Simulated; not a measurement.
Gas-phase electronic energies from the program, PBE0-D4/def2-TZVP geometries. CCSD(T)/CBS is the MP2 limit (def2-TZVPP, def2-QZVPP) plus CCSD(T) − MP2 in def2-TZVPP, frozen cores. This one scheme is used for every species. DFT in def2-TZVPP. HSE06 is defined as in plane-wave codes. Each species was taken in one conformer, which may not be the lowest.

Reaction (ligand exchange at the Si–C bond): `C=C[SiH](F)C=C` + H–F → `C=C[SiH](F)F` + ethylene

CCSD(T)/CBS gives -145.0 kJ/mol.

(1) Another level gave -144.3 kJ/mol. Which?
A. PBE-D4/def2-TZVPP
B. HSE06/def2-TZVPP
C. r2SCAN-D4/def2-TZVPP
D. BHLYP/def2-TZVPP

Largest T1 diagnostic among the species: 0.012.

## Answers

(1) B. HSE06 -144.3, r2SCAN-D4 -151.7, BHLYP -164.0, PBE-D4 -136.4 kJ/mol.

The D4 term adds +10.1 kJ/mol with B3LYP and +5.9 kJ/mol with PBE0; it sums over pairs of atoms, weighted by their polarisabilities, and B3LYP, whose exchange is more repulsive, gets the larger term. From BLYP to BHLYP (50 % exact exchange), in def2-TZVPP and without D4, ΔE moves by −4.9 kJ/mol. In def2-TZVPP, CCSD(T) changes the Hartree–Fock value by +26.4 kJ/mol (the triples alone add +4.1 kJ/mol) and MP2 changes it by +29.5 kJ/mol.

CCSD(T)/CBS has its own doubt, a few kJ/mol and more with outer-core shells, so smaller differences from it don't rank the levels.

B3LYP here is the variant with VWN-RPA as its local correlation; programs differ in this.

Wall-clock times of runs on species here (2 to 13 atoms): PBE-D4/def2-TZVPP single point (4 runs), 0.2 to 4 s each; r2SCAN-D4/def2-TZVPP single point (4 runs), 0.5 to 8 s each; MP2/def2-QZVPP single point (2 runs), 29 to 32 s each; CCSD(T)/def2-TZVPP single point (4 runs), 0.25 s to 13 min each. They ran on 2 to 4 threads of AMD EPYC 7R13 or Arm Neoverse V2 (where recorded). Some hosts were shared, so the times are rough. The program was a development build.
